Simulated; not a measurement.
Species: Os III. Configuration: [Xe] 4f14 5d(up 3, down 3) (spins set by hand, not the high-spin state).

Calculated with a radial shooting solver on a logarithmic mesh with Libxc functionals: scalar-relativistic Kohn-Sham, r2SCAN, spin-polarised, spherical densities, finite nucleus; meta-GGA in the generalised Kohn-Sham scheme; Fermi nuclear charge, rms radius 5.4126 fm.

Energy parts (eV):
part                       energy
total                  -469441.28
kinetic                 520136.71
electron-nucleus      -1162046.72
Hartree                 181673.65
exchange-correlation     -9204.93

Orbitals (lengths in bohr, moments of r in powers of bohr; <r^-3> diverges for s and p1/2):
| orbital | occ. | eigenvalue (eV) | <r> | <r^4> | <1/r> | <r^-3> |
|---|---|---|---|---|---|---|
| 1s | 2 | -73959.62 | 0.01774 | 5.129e-07 | 90.42 | - |
| 2s | 2 | -12922.02 | 0.07489 | 0.00007631 | 21.19 | - |
| 2p | 6 | -11252.71 | 0.06728 | 0.00006073 | 19.05 | 21900 |
| 3s | 2 | -3030.672 | 0.1937 | 0.002776 | 7.862 | - |
| 3p | 6 | -2538.233 | 0.1944 | 0.003016 | 7.220 | 4949 |
| 3d | 10 | -1986.758 | 0.1763 | 0.002332 | 6.802 | 625.5 |
| 4s | 2 | -659.1055 | 0.4318 | 0.06405 | 3.341 | - |
| 4p | 6 | -496.8799 | 0.4591 | 0.08531 | 3.032 | 1160 |
| 4d | 10 | -294.3288 | 0.4889 | 0.1227 | 2.705 | 127.0 |
| 4f | 14 | -69.7043 | 0.5564 | 0.3236 | 2.240 | 22.91 |
| 5s | 2 | -110.6350 | 1.010 | 1.924 | 1.328 | - |
| 5p | 6 | -69.4059 | 1.170 | 3.652 | 1.125 | 177.8 |
| 5d | 6 | -22.9096 | 1.685 | 19.64 | 0.7717 | 10.33 |

The highest occupied level is 5d at -22.910 eV. The density falls to 0.001 e/bohr^3 at r = 3.65 bohr. Summed over all electrons, <r^2> = 42.27 bohr^2, which gives a Langevin (diamagnetic) susceptibility term of -33.5 x 10^-6 cm^3/mol. The electron density at the nucleus is 1.788e+06 e/bohr^3 (large components only).

The run behind this needed 6.1 s (wall time) on one thread (processor not recorded).
